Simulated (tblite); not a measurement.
Compound: C₅H₇F₂NOSi.
Geometry (GFN2-xTB, Å), atoms numbered from 1 in this order:
```xyz
17
C5H7F2NOSi angstrom
F      1.3395   -1.3746    1.6872
C      2.0044   -1.2355    0.5101
F      2.9502   -0.2984    0.7575
O      1.1941   -0.9102   -0.5029
C      0.4546    0.2640   -0.3415
C      0.8381    1.5684   -0.2750
C     -0.3614    2.3114   -0.1403
C     -1.3916    1.4215   -0.1327
N     -0.9002    0.1489   -0.2496
Si    -1.7402   -1.3914   -0.2875
H      2.5108   -2.1869    0.2840
H      1.8384    1.9501   -0.3121
H     -0.4330    3.3777   -0.0617
H     -2.4474    1.5849   -0.0555
H     -1.3956   -2.0449   -1.5478
H     -1.3204   -2.1661    0.8778
H     -3.1475   -1.0067   -0.2198
```

All values are computed: GFN2-xTB (tblite) harmonic vibrations without scaling, gas phase. This tight-binding method is rough: wavenumbers can miss measured ones by several per cent, in bad cases by 10 to 20. Modes of hydrogen on silicon can be 10 to 20 % off. One conformer, not necessarily the lowest.

Harmonic wavenumbers (cm⁻¹): 34.6, 76.4, 97.0, 111.2, 137.3, 146.1, 292.0, 347.0, 468.0, 478.2, 528.3, 570.0, 577.1, 598.7, 610.8, 635.9, 752.7, 767.3, 770.3, 772.9, 794.8, 813.3, 831.1, 865.4, 971.5, 987.2, 1027.0, 1071.9, 1113.3, 1144.1, 1168.0, 1249.8, 1272.4, 1290.4, 1350.9, 1410.5, 1496.2, 1587.1, 2289.4, 2293.7, 2297.6, 2927.3, 3163.9, 3175.1, 3183.2.

A = 1641, B = 1010, C = 706.2 MHz; mass 163.026 u (most abundant isotopes); point group C1, symmetry number 1.

Problem. What is the zero-point energy?

Solution. Half the sum of the wavenumbers: 24273 cm⁻¹ = 290.37 kJ/mol.

Problem. Give the ideal-gas entropy at 500 K and 1 bar in the rigid-rotor, harmonic-oscillator model (classical rotation).

Solution. Translation 183.13, rotation 131.96, vibration 219.59: S = 534.7 J/(mol K).

Problem. And Cp and H(500 K) − H(0)?

Solution. Cp = 243.79 J/(mol K), of which vibrations give 210.53 (their classical limit is 45 R = 374.2); H(500 K) − H(0) = 72.09 kJ/mol without the zero-point energy, 55.46 from vibrations.

Problem. Blend soft modes into free rotors: weight 1/[1 + (100 cm⁻¹/ν̃)⁴] for the oscillator and the rest for a rotor with moment μB/(μ + B), μ = h/(8π²ν), B = 10⁻⁴⁴ kg m². What vibrational entropy results?

Solution. 201.04 J/(mol K) in place of 219.59, which changes −T·S at 500 K by +9.28 kJ/mol.

Problem. How do the functions run with temperature in this model?

Solution. 
| T (K) | S (J/(mol K)) | Cp (J/(mol K)) | H − H(0) (kJ/mol) | G − H(0) (kJ/mol) | ln q(vib) |
| --- | --- | --- | --- | --- | --- |
| 100 | 303.8 | 80.1 | 5.76 | -24.62 | 2.16 |
| 200 | 371.1 | 121.3 | 15.71 | -58.52 | 4.96 |
| 300 | 429.4 | 169.0 | 30.24 | -98.58 | 7.67 |
| 800 | 664.5 | 306.4 | 155.68 | -375.91 | 20.74 |
| 1000 | 735.7 | 330.9 | 219.56 | -516.09 | 25.40 |

q(vib) and H(0) count from the zero-point level.

Problem. What must be added to the electronic energy to get the Gibbs energy at 500 K and 1 bar?

Solution. ZPE + [H(500 K) − H(0)] − T·S = 290.37 + 72.09 − 267.34 = 95.12 kJ/mol.

Problem. Which modes carry the vibrational entropy at 500 K?

Solution. 34.6 cm⁻¹: 27.50; 76.4 cm⁻¹: 20.93; 97.0 cm⁻¹: 18.95; 111.2 cm⁻¹: 17.82; 137.3 cm⁻¹: 16.09; 146.1 cm⁻¹: 15.58 J/(mol K); the other 39 give 102.72 together.

Hindered rotation and anharmonicity are outside this model. Other conformers, if any are populated, would add a mixing term that is left out. The structure is chiral; the term R ln 2 for an equal mix with its mirror image is left out.

Time: 1.1 s. Hardware: one thread, Arm Neoverse N1 (aarch64), shared host with 64 logical CPUs at a one-minute load of 60. This covers the Hessian and the dipole derivatives.
